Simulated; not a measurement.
The numbers below are computed, except where a source is named.
Cn I, configuration [Hg] 5f14 6p5 6d10 7s2 7p1 (a chosen configuration; the ground configuration is not known).

Level of theory: Dirac Kohn-Sham, exchange-only PBE, spin-unpolarised, spherical densities, finite nucleus; open shells fill j = l - 1/2 first; Fermi nuclear charge, rms radius 6.07 fm (estimated from 0.836 A^(1/3) + 0.57 fm) (a radial shooting solver on a logarithmic mesh with Libxc functionals).

Energy parts (Ry):
| part | energy |
|---|---|
| total | -94693.5942 |
| kinetic | 135149.7021 |
| electron-nucleus | -262213.0948 |
| Hartree | 33760.9135 |
| exchange | -1391.1150 |

Orbitals (lengths in bohr, moments of r in powers of bohr; r(max) is where P^2 peaks; r(90%) holds 90 % of the orbital's charge):
1s1/2: occ. 2; eigenvalue (Ry) -14063.34; <r^4> 6.254e-08; r(90%) 0.0187; r(max) 0.005281; <r^2> 0.0001411; small-component weight 2.06e-01
2s1/2: occ. 2; eigenvalue (Ry) -2856.748; <r^4> 7.491e-06; r(90%) 0.0652; r(max) 0.03464; <r^2> 0.002001; small-component weight 5.08e-02
2p1/2: occ. 2; eigenvalue (Ry) -2786.181; <r^4> 3.885e-06; r(90%) 0.0548; r(max) 0.02255; <r^2> 0.001285; small-component weight 5.16e-02
2p3/2: occ. 4; eigenvalue (Ry) -1989.388; <r^4> 0.00001173; r(90%) 0.0728; r(max) 0.03458; <r^2> 0.002433; small-component weight 3.89e-02
3s1/2: occ. 2; eigenvalue (Ry) -764.8362; <r^4> 0.0002704; r(90%) 0.159; r(max) 0.09979; <r^2> 0.01324; small-component weight 1.79e-02
3p1/2: occ. 2; eigenvalue (Ry) -729.5356; <r^4> 0.0002171; r(90%) 0.151; r(max) 0.09065; <r^2> 0.01153; small-component weight 1.80e-02
3p3/2: occ. 4; eigenvalue (Ry) -537.0191; <r^4> 0.0004808; r(90%) 0.184; r(max) 0.1139; <r^2> 0.01750; small-component weight 1.42e-02
3d3/2: occ. 4; eigenvalue (Ry) -480.8704; <r^4> 0.0002891; r(90%) 0.163; r(max) 0.08610; <r^2> 0.01280; small-component weight 1.41e-02
3d5/2: occ. 6; eigenvalue (Ry) -447.9647; <r^4> 0.0003533; r(90%) 0.171; r(max) 0.09178; <r^2> 0.01432; small-component weight 1.33e-02
4s1/2: occ. 2; eigenvalue (Ry) -218.0633; <r^4> 0.005083; r(90%) 0.329; r(max) 0.2211; <r^2> 0.05958; small-component weight 6.96e-03
4p1/2: occ. 2; eigenvalue (Ry) -200.6465; <r^4> 0.004879; r(90%) 0.326; r(max) 0.2152; <r^2> 0.05769; small-component weight 6.89e-03
4p3/2: occ. 4; eigenvalue (Ry) -145.8497; <r^4> 0.009656; r(90%) 0.387; r(max) 0.2578; <r^2> 0.08176; small-component weight 5.44e-03
4d3/2: occ. 4; eigenvalue (Ry) -118.5679; <r^4> 0.009144; r(90%) 0.383; r(max) 0.2438; <r^2> 0.07760; small-component weight 5.20e-03
4d5/2: occ. 6; eigenvalue (Ry) -109.7153; <r^4> 0.01077; r(90%) 0.399; r(max) 0.2547; <r^2> 0.08443; small-component weight 4.91e-03
4f5/2: occ. 6; eigenvalue (Ry) -73.90916; <r^4> 0.008819; r(90%) 0.381; r(max) 0.2082; <r^2> 0.07232; small-component weight 4.55e-03
4f7/2: occ. 8; eigenvalue (Ry) -71.30661; <r^4> 0.009515; r(90%) 0.388; r(max) 0.2128; <r^2> 0.07532; small-component weight 4.43e-03
5s1/2: occ. 2; eigenvalue (Ry) -56.36174; <r^4> 0.07386; r(90%) 0.639; r(max) 0.4407; <r^2> 0.2307; small-component weight 2.63e-03
5p1/2: occ. 2; eigenvalue (Ry) -48.55614; <r^4> 0.08045; r(90%) 0.654; r(max) 0.4444; <r^2> 0.2390; small-component weight 2.53e-03
5p3/2: occ. 4; eigenvalue (Ry) -32.89192; <r^4> 0.1583; r(90%) 0.774; r(max) 0.5245; <r^2> 0.3354; small-component weight 1.94e-03
5d3/2: occ. 4; eigenvalue (Ry) -21.47587; <r^4> 0.2099; r(90%) 0.833; r(max) 0.5421; <r^2> 0.3789; small-component weight 1.69e-03
5d5/2: occ. 6; eigenvalue (Ry) -19.25790; <r^4> 0.2496; r(90%) 0.870; r(max) 0.5647; <r^2> 0.4130; small-component weight 1.58e-03
6s1/2: occ. 2; eigenvalue (Ry) -10.16259; <r^4> 1.292; r(90%) 1.31; r(max) 0.8742; <r^2> 0.9605; small-component weight 7.81e-04
6p1/2: occ. 2; eigenvalue (Ry) -7.34898; <r^4> 1.723; r(90%) 1.41; r(max) 0.9171; <r^2> 1.097; small-component weight 6.87e-04
5f5/2: occ. 6; eigenvalue (Ry) -5.81957; <r^4> 0.5462; r(90%) 1.06; r(max) 0.6080; <r^2> 0.5724; small-component weight 1.14e-03
5f7/2: occ. 8; eigenvalue (Ry) -5.35389; <r^4> 0.6036; r(90%) 1.08; r(max) 0.6205; <r^2> 0.6004; small-component weight 1.10e-03
6p3/2: occ. 3; eigenvalue (Ry) -4.08258; <r^4> 4.087; r(90%) 1.74; r(max) 1.110; <r^2> 1.673; small-component weight 4.59e-04
6d3/2: occ. 4; eigenvalue (Ry) -0.90271; <r^4> 15.75; r(90%) 2.42; r(max) 1.329; <r^2> 3.009; small-component weight 2.63e-04
7s1/2: occ. 2; eigenvalue (Ry) -0.74631; <r^4> 68.28; r(90%) 3.53; r(max) 2.033; <r^2> 6.535; small-component weight 1.15e-04
6d5/2: occ. 6; eigenvalue (Ry) -0.64901; <r^4> 23.42; r(90%) 2.66; r(max) 1.412; <r^2> 3.583; small-component weight 2.24e-04
7p1/2: occ. 1; eigenvalue (Ry) -0.23054; <r^4> 297.4; r(90%) 5.08; r(max) 2.467; <r^2> 12.51; small-component weight 6.02e-05
7p3/2: occ. 0; eigenvalue (Ry) -0.06304; <r^4> 2460; r(90%) 8.61; r(max) 3.867; <r^2> 34.77; small-component weight 1.83e-05

The highest occupied level is 7p1/2 at -3.137 eV. Summed over all electrons, <r^2> = 85.45 bohr^2, which gives a Langevin (diamagnetic) susceptibility term of -67.7 x 10^-6 cm^3/mol. The electron density at the nucleus is 3.499e+07 e/bohr^3. The density falls to 0.001 e/bohr^3 at r = 4.52 bohr.

Time and hardware: the run behind this took 0.28 s of wall time on one thread of Arm Neoverse N1. The host was shared, so the time is rough.
